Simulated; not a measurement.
Reactions of C8H16, SMILES `CCC1CCCCC1`.

Isolated molecules relaxed with PBE0-D4/def2-TZVP; ΔE leaves out vibrations. CCSD(T)/CBS adds triple-zeta CCSD(T) − MP2 to the extrapolated MP2 energy (def2 sets, frozen cores). This one scheme is used for every species. Functionals use def2-TZVPP. B3LYP here is the variant with VWN-RPA as its local correlation; programs differ in this. Triplets are unrestricted, without spin–orbit coupling. def2 core potentials past Kr. For Ge, Hf outer-core shells are correlated without core-valence functions, which leaves a few kJ/mol of doubt a bond. Scalar relativity is left out up to krypton. One conformer a species, not always the lowest.

```json
{"reaction": "`CCC1CCCCC1` + `[NH2][GeH3]` → `CC[NH][GeH3]` + `C1CCCCC1`", "PBE0-D4 (eV)": "0.63", "ωB97M-V (eV)": "0.65", "B3LYP-D4 (eV)": "0.60", "CCSD(T)/CBS(def2) (eV)": "0.66"}
{"reaction": "`CCC1CCCCC1` → `CC/C=C\\C(C)(C)C`", "PBE0-D4 (eV)": "1.08", "ωB97M-V (eV)": "0.97", "B3LYP-D4 (eV)": "0.81", "CCSD(T)/CBS(def2) (eV)": "0.92"}
{"reaction": "`CCC1CCCCC1` → `C[C@@H]1CCCC[C@H]1C`", "PBE0-D4 (eV)": "0.05", "ωB97M-V (eV)": "0.04", "B3LYP-D4 (eV)": "0.05", "CCSD(T)/CBS(def2) (eV)": "0.04"}
{"reaction": "`CCC1CCCCC1` + `[OH][Hf]([F])([SH])[Cl]` → `C[S][Hf]([OH])([F])[Cl]` + `CC1CCCCC1`", "PBE0-D4 (eV)": "0.20", "ωB97M-V (eV)": "0.23", "B3LYP-D4 (eV)": "0.18", "CCSD(T)/CBS(def2) (eV)": "0.21"}
{"reaction": "`CCC1CCCCC1` + ethane → `CCCC1CCCCC1` + CH₄", "PBE0-D4 (eV)": "-0.01", "ωB97M-V (eV)": "-0.02", "B3LYP-D4 (eV)": "-0.02", "CCSD(T)/CBS(def2) (eV)": "-0.03"}
{"reaction": "`CCC1CCCCC1` + H₂ → `CC1CCCCC1` + CH₄", "PBE0-D4 (eV)": "-0.75", "ωB97M-V (eV)": "-0.74", "B3LYP-D4 (eV)": "-0.77", "CCSD(T)/CBS(def2) (eV)": "-0.72"}
{"reaction": "`CCC1CCCCC1` + acetic acid → `CC(=O)OC1CCCCC1` + ethane", "PBE0-D4 (eV)": "0.51", "ωB97M-V (eV)": "0.47", "B3LYP-D4 (eV)": "0.43", "CCSD(T)/CBS(def2) (eV)": "0.50"}
{"reaction": "`CCC1CCCCC1` → `CC1CCCCC1` + `[CH2]` (triplet)", "PBE0-D4 (eV)": "4.46", "ωB97M-V (eV)": "4.51", "B3LYP-D4 (eV)": "4.40", "CCSD(T)/CBS(def2) (eV)": "4.50"}
```

Largest T1 diagnostic: 0.015, for `[OH][Hf]([F])([SH])[Cl]`.

Wall times of runs on species here (2 to 27 atoms): PBE0-D4/def2-TZVPP single point (16 runs), 0.05 to 17 s each on 2 to 5 threads, plus one NVIDIA H100 GPU for 8 of the runs; B3LYP-D4/def2-TZVPP single point (16 runs), 0.1 to 21 s each on 2 to 5 threads, plus one NVIDIA H100 GPU for 8 of the runs; CCSD(T)/def2-TZVPP single point (16 runs), 0.1 s to 1.9 min each on 2 to 5 threads, plus one NVIDIA H100 GPU for 9 of the runs; PBE0-D4/def2-TZVP vibrational analysis (8 runs), 0.15 to 75 s each on 2 to 4 threads, plus one NVIDIA H100 GPU for one of the runs. The processor was AMD EPYC 7R13 (where recorded). Some hosts and some GPUs were shared with other jobs. The program was a development build.
